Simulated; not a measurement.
Species: Cs4+. Configuration: [Kr] 4d10 5s2 5p2.75 5d0.25 (fractional occupations, a model configuration).

Method: scalar-relativistic Kohn-Sham, BLYP, spin-polarised, spherical densities, point nucleus; open shells are filled with parallel spins first (spin-orbit coupling, left out, can overturn this in heavy ions); computed with a radial shooting solver on a logarithmic mesh with Libxc functionals.

Energy parts (eV):
total: -211802.92
kinetic: 223181.65
electron-nucleus: -510316.96
Hartree: 80540.16
exchange-correlation: -5207.78

Orbitals (lengths in bohr, moments of r in powers of bohr; <r^-3> diverges for s and p1/2):
| orbital | occ. | eigenvalue (eV) | <1/r> | <r^-3> | <r> |
|---|---|---|---|---|---|
| 1s up | 1 | -35850.32 | 59.40 | - | 0.02611 |
| 1s down | 1 | -35850.15 | 59.40 | - | 0.02611 |
| 2s up | 1 | -5660.994 | 13.65 | - | 0.1121 |
| 2s down | 1 | -5660.901 | 13.64 | - | 0.1121 |
| 2p up | 3 | -5083.097 | 13.00 | 6590 | 0.09820 |
| 2p down | 3 | -5082.951 | 13.00 | 6590 | 0.09820 |
| 3s up | 1 | -1211.676 | 4.917 | - | 0.2991 |
| 3s down | 1 | -1211.530 | 4.917 | - | 0.2990 |
| 3p up | 3 | -1025.741 | 4.668 | 1284 | 0.2970 |
| 3p down | 3 | -1025.575 | 4.668 | 1284 | 0.2970 |
| 3d up | 5 | -752.7460 | 4.423 | 176.7 | 0.2735 |
| 3d down | 5 | -752.5820 | 4.424 | 176.7 | 0.2735 |
| 4s up | 1 | -263.9864 | 2.020 | - | 0.6940 |
| 4s down | 1 | -263.6364 | 2.020 | - | 0.6939 |
| 4p up | 3 | -204.4629 | 1.858 | 263.9 | 0.7385 |
| 4p down | 3 | -204.1027 | 1.859 | 263.9 | 0.7379 |
| 4d up | 5 | -117.8006 | 1.590 | 28.73 | 0.8331 |
| 4d down | 5 | -117.3120 | 1.594 | 28.88 | 0.8297 |
| 5s up | 1 | -67.3040 | 0.8035 | - | 1.637 |
| 5s down | 1 | -64.8619 | 0.8090 | - | 1.634 |
| 5p up | 2.75 | -52.1823 | 0.7044 | 41.81 | 1.847 |
| 5p down | 0 | -49.6768 | 0.7020 | 41.79 | 1.860 |
| 5d up | 0.25 | -32.0789 | 0.5411 | 3.642 | 2.381 |
| 4f up | 0 | -31.6723 | 0.9569 | 2.284 | 1.385 |
| 4f down | 0 | -30.2570 | 0.9811 | 2.421 | 1.354 |
| 5d down | 0 | -30.1479 | 0.5192 | 3.267 | 2.469 |
| 6s up | 0 | -27.2047 | 0.3923 | - | 3.341 |
| 6p up | 0 | -22.3321 | 0.3456 | 11.79 | 3.792 |

The highest occupied level is 5d up at -32.079 eV. The configuration is held as typed, so some empty levels lie below it. The density falls to 0.001 e/bohr^3 at r = 3.48 bohr. Summed over all electrons, <r^2> = 32.72 bohr^2, which gives a Langevin (diamagnetic) susceptibility term of -25.9 x 10^-6 cm^3/mol. Spin moment in Bohr magnetons: 3.

Run on one thread of a shared host, so times are rough (Arm Neoverse N1): 0.36 s of CPU time, 0.36 s wall, 14 iterations on 2516 mesh points.
